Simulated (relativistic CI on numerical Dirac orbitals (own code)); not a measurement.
**Np⁶⁷⁺: computed level list**

Computed by Dirac-Coulomb-Breit CI, KLI orbitals optimised for each configuration, a model potential for QED, unscaled Slater integrals (own radial code, finite nucleus).

Configurations in the expansion (outside the closed core [Ne]): 3s2 3p6 3d8, 3s2 3p5 3d9, 3s2 3p4 3d10, 3s 3p6 3d9, 3p6 3d10, 3s 3p5 3d10, 3s2 3p6 3d7 4s, 3s2 3p6 3d7 4p, 3s2 3p4 3d9 4s, 3s2 3p6 3d7 4d, 3s2 3p5 3d8 4s, 3s2 3p4 3d9 4p, 3s2 3p6 3d7 4f, 3s2 3p4 3d9 4d, 3s2 3p5 3d8 4p, 3s 3p5 3d9 4s, 3s2 3p6 3d6 4s2, 3s2 3p5 3d8 4d, 3s 3p5 3d9 4p, 3s2 3p6 3d6 4s 4p, 3s 3p6 3d8 4s, 3s2 3p5 3d8 4f, 3s 3p5 3d9 4d, 3s2 3p6 3d7 5s, 3s2 3p6 3d6 4s 4d, 3s2 3p6 3d6 4p2, 3p6 3d9 4s, 3s2 3p5 3d7 4s2, 3s2 3p6 3d7 5p, 3s 3p6 3d8 4p, 3s2 3p6 3d6 4p 4d, 3s2 3p6 3d7 5d, 3p6 3d9 4p, 3s2 3p5 3d7 4s 4p, 3s2 3p6 3d7 5f, 3s2 3p6 3d7 5g. Levels of other configurations are missing.

The lowest level is 3s2 3p6 3d8 3F_4, with 84 % of that term; Hund's rules for 3s2 3p6 3d8 give 3F with J = 4, in agreement.

```tsv
No.	Configuration	Term	J	E (Ry)	%	Landé g
1	3s2 3p6 3d8	3F	4	0.000	84	1.190
2	3s2 3p6 3d8	1D	2	0.925	48	1.172
3	3s2 3p6 3d8	1S	0	3.027	55	
4	3s2 3p6 3d8	3F	3	14.590	100	1.064
5	3s2 3p6 3d8	3P	2	15.560	51	1.142
6	3s2 3p6 3d8	1G	4	15.981	84	1.021
7	3s2 3p6 3d8	3P	1	16.131	100	1.483
8	3s2 3p6 3d8	3F	2	29.887	64	0.794
9	3s2 3p6 3d8	3P	0	32.350	55	
10	3s2 3p5 3d9	3F°	4	51.096	100	1.231
11	3s2 3p5 3d9	1D°	2	52.090	50	1.176
12	3s2 3p5 3d9	3D°	3	53.681	75	1.234
13	3s2 3p5 3d9	1P°	1	54.789	57	1.108
14	3s2 3p5 3d9	3D°	2	67.169	54	1.058
15	3s2 3p5 3d9	3P°	0	67.985	100	
16	3s2 3p5 3d9	3P°	1	68.081	49	1.016
17	3s2 3p5 3d9	3F°	3	68.092	55	1.035
18	3s2 3p4 3d10	3P	2	105.310	67	1.316
19	3s2 3p4 3d10	1S	0	107.425	65	
20	3s2 3p5 3d9	3P°	2	125.841	48	1.275
21	3s2 3p5 3d9	3F°	3	126.464	41	1.087
22	3s2 3p5 3d9	3F°	2	138.894	74	0.745
23	3s2 3p5 3d9	3D°	1	142.199	49	0.819
24	3s 3p6 3d9	3D	3	150.766	100	1.313
25	3s 3p6 3d9	1D	2	151.944	53	1.062
26	3s 3p6 3d9	3D	1	165.686	100	0.481
27	3s 3p6 3d9	3D	2	166.243	53	1.073
28	3s2 3p4 3d10	3P	1	177.969	100	1.482
29	3s2 3p4 3d10	1D	2	179.393	66	1.133
30	3s 3p5 3d10	3P°	2	202.108	100	1.478
```

Energies count from the lowest computed level; ° marks odd parity.

The mean weight of the leading LS term, summed over parents, in these 30 levels is 70 %, and that of the leading jj configuration (from the same eigenvectors) 100 %, so the LS labels are nominal.

At this charge energies of transitions that change n are usually good to better than 1 %, and those within a shell (Δn = 0) to a few per cent.

LS names give the leading component of a level, which can be under half, so a name can repeat, a term be missing and a line seem to break the LS rules.

Timing: the run behind this needed 11 s of wall time on one thread (processor not recorded).
